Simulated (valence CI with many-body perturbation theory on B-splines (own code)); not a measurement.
**Lv XXXVI: electric-dipole lines**

Level of theory: relativistic CI+MBPT: three valence electrons over a frozen Dirac-Fock core [Xe] 4f14 5d10, radial functions for each j: 7 s, 7 p, 7 d, 7 f, 4 g, 2 h, with the one-electron correlation potential Σ1 (screened to all orders), the two-electron term Σ2, the three-electron term Σ3, Breit, model QED; selected single and double excitations, second order for the rest, scaled by the run's own slope (own B-spline code, finite nucleus).

No measured spectrum was set against this ion. As an estimate, large intervals hold to a few tenths of a per cent, small ones and those within an open d or f shell to about a per cent. Excitations out of the core, of the other parity, are not computed and may begin above about 176 eV (a cautious bound); beyond it only levels of the ground parity were kept, without lifetimes. The start configuration was taken from a lighter ion of the sequence.

Lines 1 to 50 of 591 in falling wavelength, among levels below 1422900 cm⁻¹, chosen from the strongest by gf and those to the six lowest levels. Wavelengths and rates use the calculated energies. Electric multipoles are in the length gauge, E1 and E2 with the static RPA response of the core. Weak lines are less certain than strong ones. Lines between different terms over intervals too small for the method are left out, as are lines whose strength nearly cancels.

Levels are named by their leading jj configuration (3d3/2^4 stands for four electrons in 3d with j = 3/2), which in mixed levels can hold well under half, so a name can repeat and another be missing. Letters in brackets count levels of one name in rising energy.

```csv
λ vac (nm),Upper,Lower,A (s⁻¹),S (a.u.)
98.71,(5f5/2^2 6s) J=7/2,(5f5/2^2 5f7/2) J=5/2 [a],1.92e+02,7.28e-07
89.61,(5f5/2^2 6s) J=7/2,(5f5/2^2 5f7/2) J=9/2 [a],5.55e+03,1.58e-05
83.04,(5f5/2^2 6s) J=3/2,(5f5/2^2 5f7/2) J=5/2 [a],3.50e+03,3.96e-06
81.74,(5f5/2^2 6s) J=9/2,(5f5/2^2 5f7/2) J=9/2 [a],2.96e+03,7.97e-06
78.01,(5f5/2^2 6s) J=5/2,(5f5/2^2 5f7/2) J=5/2 [a],4.61e+04,6.49e-05
72.31,(5f5/2^2 6s) J=9/2,(5f5/2^2 5f7/2) J=11/2 [a],4.23e+02,7.90e-07
61.58,(5f5/2^2 6s) J=7/2,(5f5/2^3) J=5/2,2.11e+02,1.94e-07
55.09,(5f5/2^2 6s) J=3/2,(5f5/2^3) J=5/2,3.47e+05,1.15e-04
52.83,(5f5/2^2 6s) J=5/2,(5f5/2^3) J=5/2,5.16e+04,2.25e-05
49.68,(5f5/2^2 6s) J=3/2,(5f5/2^3) J=3/2,5.43e+05,1.31e-04
49.66,(5f5/2 5f7/2 6s) J=7/2 [a],(5f5/2^2 5f7/2) J=5/2 [a],1.27e+05,6.12e-05
48.60,(5f5/2 5f7/2 6s) J=11/2 [a],(5f5/2^2 5f7/2) J=9/2 [a],1.22e+04,8.31e-06
48.00,(5f5/2 5f7/2 6s) J=9/2 [a],(5f5/2^2 5f7/2) J=9/2 [a],5.36e+01,2.92e-08
47.83,(5f5/2^2 6s) J=5/2,(5f5/2^3) J=3/2,1.36e+06,4.39e-04
47.46,(5f5/2 5f7/2 6s) J=5/2 [a],(5f5/2^2 5f7/2) J=5/2 [a],9.83e+04,3.11e-05
47.31,(5f5/2^2 6s) J=7/2,(5f5/2^3) J=9/2,4.05e+04,1.69e-05
47.25,(5f5/2 5f7/2 6s) J=7/2 [a],(5f5/2^2 5f7/2) J=9/2 [a],7.53e+04,3.14e-05
46.36,(5f5/2 5f7/2 6s) J=7/2 [b],(5f5/2^2 5f7/2) J=5/2 [a],1.51e+05,5.96e-05
45.36,(5f5/2 5f7/2 6s) J=9/2 [b],(5f5/2^2 5f7/2) J=9/2 [a],2.00e+05,9.20e-05
45.11,(5f5/2 5f7/2 6s) J=11/2 [a],(5f5/2^2 5f7/2) J=11/2 [a],7.58e+04,4.12e-05
45.02,(5f5/2^2 6s) J=9/2,(5f5/2^3) J=9/2,1.74e+05,7.83e-05
44.59,(5f5/2 5f7/2 6s) J=9/2 [a],(5f5/2^2 5f7/2) J=11/2 [a],1.13e+05,4.94e-05
44.25,(5f5/2 5f7/2 6s) J=7/2 [b],(5f5/2^2 5f7/2) J=9/2 [a],4.79e+05,1.64e-04
43.11,(5f5/2 5f7/2 6s) J=3/2 [a],(5f5/2^2 5f7/2) J=5/2 [a],1.98e+04,3.13e-06
43.09,(5f5/2 5f7/2 6s) J=5/2 [b],(5f5/2^2 5f7/2) J=5/2 [a],2.48e+04,5.88e-06
42.30,(5f5/2 5f7/2 6s) J=9/2 [b],(5f5/2^2 5f7/2) J=11/2 [a],5.81e+03,2.17e-06
40.73,(5f5/2 5f7/2 6s) J=3/2 [b],(5f5/2^2 5f7/2) J=5/2 [a],7.40e+04,9.87e-06
40.45,(5f5/2 5f7/2 6s) J=11/2 [b],(5f5/2^2 5f7/2) J=9/2 [a],2.32e+04,9.08e-06
39.27,(5f5/2^2 6s) J=1/2,(5f5/2^3) J=3/2,1.29e+05,7.69e-06
39.10,(5f5/2 5f7/2 6s) J=13/2,(5f5/2^2 5f7/2) J=11/2 [a],3.86e+04,1.60e-05
38.10,(5f5/2 5f7/2 6s) J=7/2 [a],(5f5/2^3) J=5/2,9.93e+02,2.17e-07
38.00,(5f5/2 5f7/2 6s) J=11/2 [b],(5f5/2^2 5f7/2) J=11/2 [a],4.11e+04,1.33e-05
36.79,(5f5/2 5f7/2 6s) J=5/2 [a],(5f5/2^3) J=5/2,1.99e+04,2.93e-06
36.13,(5f5/2 5f7/2 6s) J=7/2 [b],(5f5/2^3) J=5/2,1.37e+05,2.56e-05
34.29,(5f5/2 5f7/2 6s) J=5/2 [a],(5f5/2^3) J=3/2,3.73e+05,4.45e-05
34.12,(5f5/2 5f7/2 6s) J=3/2 [a],(5f5/2^3) J=5/2,6.33e+05,4.96e-05
34.11,(5f5/2 5f7/2 6s) J=5/2 [b],(5f5/2^3) J=5/2,1.40e+05,1.65e-05
32.73,(5f5/2 5f7/2 6s) J=11/2 [a],(5f5/2^3) J=9/2,2.49e+04,5.16e-06
32.61,(5f5/2 5f7/2 6s) J=3/2 [b],(5f5/2^3) J=5/2,8.58e+05,5.88e-05
32.45,(5f5/2 5f7/2 6s) J=9/2 [a],(5f5/2^3) J=9/2,8.54e+03,1.44e-06
32.30,(5f7/2^2 6s) J=9/2,(5f5/2^2 5f7/2) J=9/2 [a],3.53e+05,5.87e-05
32.12,(5f7/2^2 6s) J=7/2,(5f5/2^2 5f7/2) J=5/2 [a],5.42e+04,7.09e-06
32.11,(5f5/2 5f7/2 6s) J=7/2 [a],(5f5/2^3) J=9/2,2.95e+05,3.85e-05
31.96,(5f5/2 5f7/2 6s) J=3/2 [a],(5f5/2^3) J=3/2,4.53e+04,2.92e-06
31.95,(5f5/2 5f7/2 6s) J=5/2 [b],(5f5/2^3) J=3/2,1.80e+03,1.74e-07
31.23,(5f5/2 5f7/2 6s) J=9/2 [b],(5f5/2^3) J=9/2,8.96e+05,1.35e-04
31.18,(5f7/2^2 6s) J=11/2,(5f5/2^2 5f7/2) J=9/2 [a],1.33e+04,2.38e-06
31.09,(5f7/2^2 6s) J=7/2,(5f5/2^2 5f7/2) J=9/2 [a],1.06e+06,1.26e-04
30.95,(5f7/2^2 6s) J=13/2,(5f5/2^2 5f7/2) J=11/2 [a],3.23e+03,6.61e-07
30.72,(5f7/2^2 6s) J=9/2,(5f5/2^2 5f7/2) J=11/2 [a],2.59e+04,3.70e-06
```

Cost: the run behind this took 1.8 min of wall time on one thread of Intel Xeon at 2.3 GHz. The host was shared with other jobs, which can slow a run.
